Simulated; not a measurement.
Two structures of CH9BN2, singlet, reached by relaxing down either side of one saddle point (PBE0-D4/def2-TZVP). Energies are electronic, without zero-point energy. Basis: def2-TZVPP and def2-QZVPP; cores frozen in the correlated methods. Extrapolation: Hartree–Fock as exp(−7.88 √X), correlation as X^−2.97. First:

```
13
angstrom
B -0.4718 -0.7144 0.7173
N 0.4490 -1.6471 0.0006
H -1.6071 -0.6547 0.2751
H -0.4334 -0.7878 1.9344
H 1.0703 0.8312 0.7706
N 0.1109 0.8282 0.4359
C 0.0778 1.2206 -0.9764
H 0.0518 -2.1731 -0.7611
H 0.9782 -2.2774 0.5814
H -0.4130 1.4834 1.0080
H -0.9608 1.2357 -1.3049
H 0.6137 0.4570 -1.5388
H 0.5344 2.1983 -1.1421
```

Second:

| atom | x (Å) | y (Å) | z (Å) |
| --- | --- | --- | --- |
| B1 | -0.4975 | -0.4487 | 0.6384 |
| N2 | 0.7300 | -1.5760 | 0.3876 |
| H3 | -1.3863 | -0.8617 | -0.0889 |
| H4 | -0.7413 | -0.5745 | 1.8234 |
| H5 | 1.5377 | -1.2996 | 0.9370 |
| N6 | 0.0789 | 0.8720 | 0.2745 |
| C7 | -0.2534 | 1.4866 | -0.9891 |
| H8 | 1.0075 | -1.5775 | -0.5886 |
| H9 | 0.4506 | -2.5167 | 0.6488 |
| H10 | 0.0793 | 1.5474 | 1.0214 |
| H11 | -1.3022 | 1.8138 | -1.0686 |
| H12 | -0.0859 | 0.7791 | -1.8074 |
| H13 | 0.3826 | 2.3559 | -1.1887 |

Which bonds change from the first to the second?

BNH₄ ([BH2][NH2]) + CH₅N ([CH3][NH2]) → CH₆BN ([BH2][NH][CH3]) + NH₃ (still joined by a long B–N bond); bonds formed: N2–H5; dative contacts that become bonds: B1–N6; bonds broken: H5–N6; bonds weakened to dative contacts: B1–N2.

Give the saddle point's structure and its height above each. (An estimate is asked for; the value comes from the calculation.)

The calculation gives: 21.83 kcal/mol above the first and 17.25 kcal/mol above the second (CCSD(T) at an estimated basis limit (MP2 extrapolated from triple and quadruple zeta, plus CCSD(T) − MP2 in triple zeta)).
B1  (-0.634, -0.671, 0.539)
N2  (0.691, -1.560, 0.376)
H3  (-1.433, -0.892, -0.341)
H4  (-1.073, -0.731, 1.664)
H5  (1.017, -0.332, 0.226)
N6  (0.164, 0.684, 0.281)
C7  (-0.123, 1.464, -0.910)
H8  (0.736, -2.182, -0.419)
H9  (1.023, -2.042, 1.200)
H10  (0.230, 1.279, 1.097)
H11  (-1.119, 1.920, -0.876)
H12  (-0.096, 0.808, -1.783)
H13  (0.617, 2.256, -1.055)
(Å)

No T1 diagnostic of these runs exceeds 0.010.

Labels in which every atom is bracketed show which atoms are joined, not bond orders.

For scale, one of the runs: CCSD(T)/def2-TZVPP, 250 basis functions, launched by `dft run in.yaml --threads 4 --pin off --events-out ev --progress --plain --max-ram 9574MiB`. Time: 120 s of wall clock on 4 CPU threads of an Arm Neoverse V1; the host was shared. Peak host memory: 5.6 GiB.
